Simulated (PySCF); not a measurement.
## A survey of ²⁹Si NMR shifts

[PySCF 2.14.0 with density-fitted response routines: coordinates at the GFN2-xTB level; NMR shieldings at PBE0/pcSseg-1/GIAO; one averaged value for each set of equivalent atoms; no relativistic terms; one conformer; no solvent]

Shieldings were converted by a linear fit to measured shifts: ²⁹Si (scatter 8.9 ppm rms, 25.8 ppm with the 6 outliers that the fit left out vs TMS, solution or neat liquid). A few per cent of atoms miss by over 2 rms, more outside the fitted compound classes.

(1) Give the ²⁹Si shifts of `CC(=S)O[SiH2]CS[SiH3]`, `CC(=S)O[SiH2]SC[SiH3]`, `CCN[SiH2]OC`.

(2) Order these by ²⁹Si shift, lowest first.
A. P[Si]1(P)CC[C@@H]1C(Cl)Cl
B. CC/C=N/[SiH3]
C. C#CC1=C[SiH2]S1

Answers

(1) 
```json
{"compound": "[CH3:1][C:2](=[S:3])[O:4][SiH2:5][CH2:6][S:7][SiH3:8]", "environment": "Si5: silicon bonded to C, O, 2 H", "δ (ppm)": "-34.0"}
{"compound": "[CH3:1][C:2](=[S:3])[O:4][SiH2:5][CH2:6][S:7][SiH3:8]", "environment": "Si8: silicon bonded to S, 3 H", "δ (ppm)": "-44.6"}
{"compound": "[CH3:1][C:2](=[S:3])[O:4][SiH2:5][S:6][CH2:7][SiH3:8]", "environment": "Si5: silicon bonded to O, S, 2 H", "δ (ppm)": "-25.4"}
{"compound": "[CH3:1][C:2](=[S:3])[O:4][SiH2:5][S:6][CH2:7][SiH3:8]", "environment": "Si8: silicon bonded to C, 3 H", "δ (ppm)": "-66.0"}
{"compound": "CCN[SiH2]OC", "environment": "silicon bonded to N, O, 2 H", "δ (ppm)": "-32.8"}
```

(2) B (-56.8 ppm, silicon bonded to N, 3 H), C (-37.2 ppm, silicon bonded to C, S, 2 H, in a 4-membered ring), A (16.3 ppm, silicon bonded to 2 C, 2 P, in a 4-membered ring).

Time and hardware: 6 timed runs behind this (PBE0/pcSseg-1 NMR shielding; inputs of 10 to 19 atoms) needed 33 s to 1.8 min of wall time each (median 69 s), on one thread of Arm Neoverse N1 or Intel Xeon at 2.5 GHz. The hosts were shared, so the times are rough.
